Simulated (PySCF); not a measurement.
`CSc1ccc[nH+]c1`, [C6H8NS]+, charge +1

Molfile (atoms numbered from 1):
```
C6H8NS
     RDKit          3D

 16 16  0  0  0  0  0  0  0  0999 V2000
   -2.7256   -0.9708   -0.5666 C   0  0  0  0  0  0  0  0  0  0  0  0
   -1.9342    0.6281   -0.8771 S   0  0  0  0  0  0  0  0  0  0  0  0
   -0.3252    0.4266   -0.2673 C   0  0  0  0  0  0  0  0  0  0  0  0
    0.1975   -0.7426    0.3180 C   0  0  0  0  0  0  0  0  0  0  0  0
    1.5035   -0.7633    0.7677 C   0  0  0  0  0  0  0  0  0  0  0  0
    2.2989    0.3648    0.6422 C   0  0  0  0  0  0  0  0  0  0  0  0
    1.7810    1.4643    0.0830 N   0  0  0  0  0  0  0  0  0  0  0  0
    0.5307    1.5307   -0.3628 C   0  0  0  0  0  0  0  0  0  0  0  0
   -3.7484   -0.8549   -0.9149 H   0  0  0  0  0  0  0  0  0  0  0  0
   -2.2353   -1.7510   -1.1407 H   0  0  0  0  0  0  0  0  0  0  0  0
   -2.7292   -1.1877    0.4971 H   0  0  0  0  0  0  0  0  0  0  0  0
   -0.4141   -1.6239    0.4199 H   0  0  0  0  0  0  0  0  0  0  0  0
    1.9111   -1.6541    1.2181 H   0  0  0  0  0  0  0  0  0  0  0  0
    3.3233    0.3957    0.9763 H   0  0  0  0  0  0  0  0  0  0  0  0
    2.3694    2.2909   -0.0025 H   0  0  0  0  0  0  0  0  0  0  0  0
    0.1890    2.4560   -0.8016 H   0  0  0  0  0  0  0  0  0  0  0  0
  1  2  1  0
  2  3  1  0
  3  4  1  0
  4  5  2  0
  5  6  1  0
  6  7  2  0
  7  8  1  0
  8  3  2  0
  1  9  1  0
  1 10  1  0
  1 11  1  0
  4 12  1  0
  5 13  1  0
  6 14  1  0
  7 15  1  0
  8 16  1  0
M  CHG  1   7   1
M  END
```

Method: GIAO CAM-B3LYP/pcSseg-1 magnetisability, rotational g tensor and spin-rotation constants, non-relativistic, gas phase (PySCF 2.14.0). Geometry: GFN2-xTB.

For an ion the centre-of-mass motion in the field is neglected.

Give the nuclear spin-rotation constants along the inertial axes (H = +C I·J) beside the isotropic shieldings.

Rotational constants 4.2905, 1.1637, 0.9209 GHz. A star marks the isotopologue with that one atom substituted, in its own axes.
```tsv
atom	isotope	Caa (kHz)	Cbb (kHz)	Ccc (kHz)	mean (kHz)	σ (ppm)
N7	14N	0.675	0.191	0.034	0.300	49.8
H9	1H	0.079	-0.130	-0.117	-0.056	28.6
H10	1H	-0.427	-0.104	-0.033	-0.188	29.0
H11	1H	-0.417	-0.102	-0.038	-0.186	29.1
H12	1H	-0.135	0.025	-0.115	-0.075	23.3
H13	1H	-0.400	0.089	-0.111	-0.141	23.4
H14	1H	0.392	-0.138	-0.110	0.048	23.5
H15	1H	-0.125	0.007	-0.107	-0.075	21.2
H16	1H	-0.437	0.093	-0.112	-0.152	23.3
C1	13C*	0.644	0.150	0.132	0.308	166.0
S2	33S*	0.793	0.429	0.272	0.498	439.4
C3	13C*	2.218	0.547	0.108	0.958	17.2
C4	13C*	1.940	0.575	0.084	0.866	31.1
C5	13C*	1.638	0.572	0.088	0.766	45.2
C6	13C*	1.978	0.459	0.116	0.851	42.3
C8	13C*	1.803	0.509	0.129	0.814	38.7
```
For the geometry as given, no vibrational averaging.

How do the rotational constants and the g tensor change when H9, H10, H11, H12, H13, H14, H15, H16 are replaced by deuterium?

Constants 3.5625, 1.0341, 0.8098 GHz; g -0.0345, -0.0039, 0.0229, against -0.0408, -0.0046, 0.0260 before.

Cost: the PySCF run behind this (16 atoms in its input) needed 71 s on one thread of Arm Neoverse N1, with a peak memory of 0.98 GiB. The host was shared with other jobs.
